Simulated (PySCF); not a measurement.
Compound: C4H7F4NSi.
Atom-mapped SMILES: `[F:1][CH2:2][Si@@H:3]1[CH2:4][C@H:5]([C:6]([F:7])([F:8])[F:9])[NH:10]1`

Geometry (GFN2-xTB, Å), atoms numbered from 1 in this order:
```xyz
17
C4H7F4NSi angstrom
F      3.5444    0.4106    0.6371
C      2.3957   -0.3555    0.6332
Si     1.1795    0.3091   -0.6870
C     -0.3582    1.3143   -0.1394
C     -1.2184    0.1225   -0.5775
C     -1.9818   -0.5028    0.5836
F     -2.9236    0.3150    1.0776
F     -2.6098   -1.6351    0.2225
F     -1.1767   -0.8247    1.6066
N     -0.1485   -0.7376   -1.0158
H      1.9972   -0.3261    1.6504
H      2.7132   -1.3785    0.4175
H      1.9056    0.8302   -1.8442
H     -0.5714    2.2113   -0.7094
H     -0.4651    1.5467    0.9155
H     -1.9539    0.3506   -1.3585
H     -0.3353   -1.6379   -1.4219
```

NICS is the negative of the GIAO shielding at a point without a nucleus: at the ring centre (0) and 1 Å above and below it (1); zz is the component along the ring normal. Level: GIAO PBE0/pcSseg-1 (PySCF, non-relativistic, gas phase) on the GFN2-xTB geometry, one conformer.

Ring bond lengths (Å), with Mayer bond orders in brackets: Si3–C4 1.917 (0.90), C4–C5 1.534 (0.96), C5–N10 1.441 (0.97), N10–Si3 1.723 (0.98).

What do the NICS probes read (ppm)?

```json
{"ring": "Si3–C4–C5–N10", "type": "4-membered ring with N and Si; formal bonds all single", "NICS(0)": "-4.4", "NICS(1), two faces": "-1.6 / -1.1", "NICS(1)zz, two faces": "1.8 / 0.9", "rms pucker (Å)": "0.00", "centre to ring atoms, mean (Å)": "1.17"}
```

What can be read from them?

- Si3–C4–C5–N10: mean NICS(1)zz 1.3 ppm, near zero. Si3, C4, C5 have four or more neighbours, so the value isn't read as a sign of a π ring current.

On one thread of an Intel Xeon at 2.50 GHz, shared host with 64 logical CPUs at a one-minute load of 60, this took 1.7 min of wall time and 0.94 GiB of memory at its peak. This is the whole shielding run at PBE0/pcSseg-1, SCF included.
